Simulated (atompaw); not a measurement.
**PBEsol PAW (atompaw) dataset for In, non-relativistic all-electron reference.**

atompaw 4.2.0.5 was run on this input:

```
In 49
GGA-PBESOL loggrid 1500 logderivrange -3 5 201
5 5 4 0 0 0
5 1 1
0 0 0
c
c
c
c
v
c
c
c
v
c
c
1
3.00 2.45 2.00 2.05
y
2.15
n
y
0.5
n
custom polynom2 7 10 vanderbiltortho gaussian
bessel
3.00
3.00
3.00
3.00
PWSCFOUT
UPFDX 0.0125d0 UPFXMIN -7.d0 UPFZMESH 49.d0
END
```

Command:

```bash
atompaw < In.input > In.log
```

Resulting log (summary file):

```
Completed calculations for In (AE)

 Exchange-correlation type: GGA, Perdew-Burke-Ernzerhof modified (PBEsol)

 Radial integration grid is logarithmic
 r0 =   1.7725997E-04 h =   8.6857385E-03   n =      1500 rmax =   8.0000000E+01

 Non-relativistic calculation

 AEatom converged in  35 iterations
   nz     =  49.00
   delta  =       2.080020155448E-17

 All Electron Orbital energies:
  n  l      occupancy      energy
  1  0      2.0000000E+00 -1.9685409E+03
  2  0      2.0000000E+00 -2.8828795E+02
  3  0      2.0000000E+00 -5.4482158E+01
  4  0      2.0000000E+00 -8.1314818E+00
  5  0      2.0000000E+00 -5.6529801E-01
  2  1      6.0000000E+00 -2.6927156E+02
  3  1      6.0000000E+00 -4.6696342E+01
  4  1      6.0000000E+00 -5.5899869E+00
  5  1      1.0000000E+00 -1.9147513E-01
  3  2      1.0000000E+01 -3.2258414E+01
  4  2      1.0000000E+01 -1.4515234E+00

 Total energy
   Total                    :   -11479.15932171943496

 ---
 Completed calculations for In (SC)

 Exchange-correlation type: GGA, Perdew-Burke-Ernzerhof modified (PBEsol)

 Radial integration grid is logarithmic
 r0 =   1.7725997E-04 h =   8.6857385E-03   n =      1500 rmax =   8.0000000E+01

 Non-relativistic calculation

 SCatom converged in   1 iterations
   nz     =  49.00
   delta  =       5.304205974989E-19

 Valence Electron Orbital energies:
  n  l      occupancy      energy
   5  0      2.0000000E+00 -5.6529801E-01
   5  1      1.0000000E+00 -1.9147513E-01

 Total energy
   Total                    :   -11479.15932171957320
   Valence                  :     -308.12853276200582

 PAW parameters:
       lmax =            1
         rc =    3.0004450390628121
        irc =         1122
   rc_shape =    2.4570847225202912
    rc_vloc =    2.0121174738718630
    rc_core =    2.0652413963048324
   Vloc: truncated form - Vps(r)=A.sin(qr)/r for r<rc
   Projector type: improved polynomial pseudization + Vanderbilt ortho.
   Gaussian compensation charge shape with gausstol =   1.0000E-04

 Number of basis functions     4
 No.   n  nodes  l      Energy         Cp coeff         Occ
  1    5    4    0   -0.5652980E+00  0.1391679E+01  0.2000000E+01
  2  999    5    0    0.2150000E+01  0.9263570E+00  0.0000000E+00
  3    5    3    1   -0.1914751E+00  0.8359694E+02  0.1000000E+01
  4  999    4    1    0.5000000E+00  0.6725206E+01  0.0000000E+00

 Eigenvalues of overlap operator (in the basis of projectors):
    1        3.58091600E-01
    2        1.30084025E+00
    3        2.45453384E+01
    4        8.28391444E+02

 Orbital leakage outside PAW augmentation regions
   orb  is_core?  %out_of_sphere
   1 0    T           0.00
   2 0    T           0.00
   3 0    T           0.00
   4 0    T           0.00
   5 0    F          33.45
   2 1    T           0.00
   3 1    T           0.00
   4 1    T           0.01
   5 1    F          62.94
   3 2    T           0.00
   4 2    T           0.65

 Summary of PAW energies
   Total valence energy     :   -308.12853314958249
   Smooth energy            :     10.09951273918176
   One center               :   -318.22804588876426
   Smooth kinetic           :      0.99190341832734
   Vloc energy              :      0.55315007326127
   Smooth exch-corr         :     -6.00447413399743
   One-center xc            :   -300.22356207478998
```

The run took about 0.66 s on one core of a shared server CPU.
